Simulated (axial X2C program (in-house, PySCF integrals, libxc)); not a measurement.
**Worked dissociation energy of McCl: TPSSh, 2c**

Computed with an in-house all-electron X2C program for linear molecules (integrals from PySCF). Two-component (2c) means X2C with spin–orbit coupling and atomic mean-field two-electron Coulomb and Gaunt terms. Basis: Mc dyall-cv3z [14s16p11d8f1g], Cl dyall-av3z [9s8p3d2f] (cores contracted in-house); Gaussian nuclei, density fitting, unrestricted open shells. Masses: Mc 290 u (mass number), Cl 34.969 u.

Molecular state: Ω = 0 (closed shell).

```
E(Mc) (2M_J = 3) : -50868.565458 hartree
E(Cl) (2M_J = 1) : -461.523457 hartree
E(McCl) at Re    : -51330.223155 hartree
ωe               : 233.1 cm⁻¹
ωexe             : 0.767 cm⁻¹
```

Question: Work out De and D0.

Answer: De = -50868.565458 + (-461.523457) − (-51330.223155) = 0.13424 hartree = 3.653 eV. The zero-point energy is ωe/2 − ωexe/4 = 116 cm⁻¹ = 0.014 eV, so D0 = 3.638 eV.

The state is one determinant whose occupation by symmetry is held fixed; it was picked as the lowest of a PBE0 search that is not exhaustive. Closed shells are restricted here (equal orbitals for both partners); the stretched side of such a curve lies too high. De is counted from the lowest determinant-based energies of the atoms at the same level, without counterpoise correction. The 2c atoms are single determinants rather than J levels; their spin–orbit lowering is only partly caught, and De is too large by that part. This holds for TPSSh. The functionals have no current-density term, which raises determinants with orbital currents, atoms included. The 2c closed shell (π1/2)² is the Ω = 0⁺ component of the spin-free π² triplet, mixed with the ¹Σ⁺ state; no single spin-free determinant represents it.

Each atomic determinant is the lowest at this level and need not be a pure J level. Totals compare only within one Hamiltonian and basis.

Timing: a run of the calculation behind this (2 atoms in its input) needed 13 s on one thread of Intel Xeon at 2.3 GHz. The host was shared with other jobs, which can slow a run.
